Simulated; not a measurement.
A nudged elastic band was laid between two geometries of C$_{2}$H$_{5}$FOSi (10 atoms, charge 0, multiplicity 1).

Level of theory: UKS LDA/def2-SVP.

```
movable images  : 1
climbing image  : yes
spring          : 5.0 eV/Å²
optimiser       : quadratic models (default)
start path      : through a guess of the saddle point
force threshold : 0.03 eV/Å
iteration limit : 60
end points      : relaxed
```

Image 0:

```xyz
10
Properties=species:S:1:pos:R:3
F -1.781 0.601 1.765
Si -0.406 0.921 0.959
C -0.301 -0.014 -0.647
C 0.633 -1.151 -0.710
O 1.041 0.122 -1.131
H -0.367 2.399 0.699
H 0.763 0.464 1.784
H -1.091 0.043 -1.427
H 0.497 -1.904 -1.514
H 1.096 -1.533 0.225
```

Image 2:

```xyz
10
Properties=species:S:1:pos:R:3
F -1.818 1.498 1.412
Si -0.375 0.773 1.237
C -0.491 -0.592 0.018
C 0.687 -0.924 -0.781
O -0.097 0.036 -1.543
H 0.599 1.884 0.905
H -0.013 0.105 2.541
H -0.882 -0.455 -1.886
H 0.784 -1.922 -1.268
H 1.689 -0.455 -0.630
```

Question: Which bonds break or form, and what moves?

Answer: Bonds broken: C3–H8. Bonds formed: O5–H8.

Question: What energy profile does the band end with?

Answer: The run converged. The highest image is number 1 of 0 to 2, 3.01 eV above the first end and 0.01 eV above the last; the last end lies 3.00 eV above the first. Neighbouring images differ by up to 3.0 eV, so the band resolves the path poorly. The top lies less than 8 meV above the higher end, about what the thresholds resolve: that end is a shoulder or a very shallow well. Another band between the same ends (7 images) ends at a top of the same energy, where a vibrational analysis finds 1 clearly imaginary mode. So few images can step over the top or miss a turn of the path. The orbitals stay closed-shell, which can raise the energy where a bond breaks towards radicals; this wasn't checked here.

| image | path coordinate (Å) | energy (eV) | C3–H8 (Å) | O5–H8 (Å) |
| --- | --- | --- | --- | --- |
| 0 | 0.00 | 0.00 | 1.11 | 2.15 |
| 1 | 3.03 | 3.01 | 1.68 | 1.03 |
| 2 | 3.41 | 3.00 | 1.95 | 0.99 |

Question: What is the geometry of the highest image?

Answer: 
```xyz
10
Properties=species:S:1:pos:R:3:forces:R:3
F -1.805 1.561 1.259 0.00 0.00 0.00
Si -0.401 0.748 1.203 0.00 0.00 0.00
C -0.499 -0.615 -0.030 0.01 0.01 -0.01
C 0.713 -0.912 -0.803 0.00 0.00 0.00
O -0.017 0.052 -1.591 -0.01 -0.01 0.01
H 0.675 1.768 0.908 0.00 0.00 0.00
H -0.182 0.088 2.541 0.00 -0.01 0.00
H -0.938 -0.401 -1.633 0.01 0.00 0.00
H 0.845 -1.903 -1.289 0.00 0.00 0.00
H 1.692 -0.438 -0.561 0.00 0.00 0.00
```

Time of the run: 48 s on 2 threads of Arm Neoverse V2 (shared host), peak memory 0.15 GiB.
